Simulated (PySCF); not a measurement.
# Two-component Hartree-Fock for Fm⁹¹⁺ (fermium, charge +91)

Start: [He] 2s2 2p5; 2p1/2 filled at m_j = -1/2, +1/2; 2p3/2 filled at m_j = -1/2, +1/2, +3/2. Calculated with PySCF 2.14 in an uncontracted even-tempered set (16 s from 96 bohr⁻², ratio 2.4; 14 p from 120 bohr⁻², ratio 2.4; 5 d from 420 bohr⁻², ratio 2.6; 4 f from 620 bohr⁻², ratio 2.6): generalised Hartree-Fock with the X2C-1e Hamiltonian and a Gaussian nucleus; one run each with spin-orbit coupling (SO) switched off, then screened by Boettger's factors.

```csv
spinor shell,electrons,"ε, spin-free (eV)","ε, screened SO (eV)",weight of nominal j (screened SO),"rms radius, screened SO (bohr)"
1s1/2,2,-153654.2,-153511.6,1.000,0.0133
2s1/2,2,-37677.1,-37636.9,1.000,0.0533
2p1/2,2,-32377.6,-36925.5,1.000,0.0442
2p3/2,3,-32377.6,-30870.8,1.000,0.0542
```

```tsv
quantity	spin-free	screened SO
E (hartree)	-20854.98282	-21028.35376
M_J	3/2	3/2
⟨J²⟩	3.750	3.750
⟨L²⟩	2.000	2.110
⟨S²⟩	0.750	0.860
```

Each row is a mean over spinors that exchange with the open shell spreads, by up to 97.307 eV (2s1/2).

Breit and QED terms are absent; they matter most for the inner s and p1/2 levels.

Densities and radii are taken from the X2C orbitals without a picture-change correction, which distorts them close to the nucleus.

Without spin-orbit coupling the j labels of p, d and f shells carry no meaning; the spin-free column gives the mean over the occupied spinors of each nl shell.

Run times: two timed runs behind this needed 6.8 s of wall time each, on one thread of Arm Neoverse N1. The hosts were shared with other jobs. Work shared with other runs, such as the integrals, isn't counted.
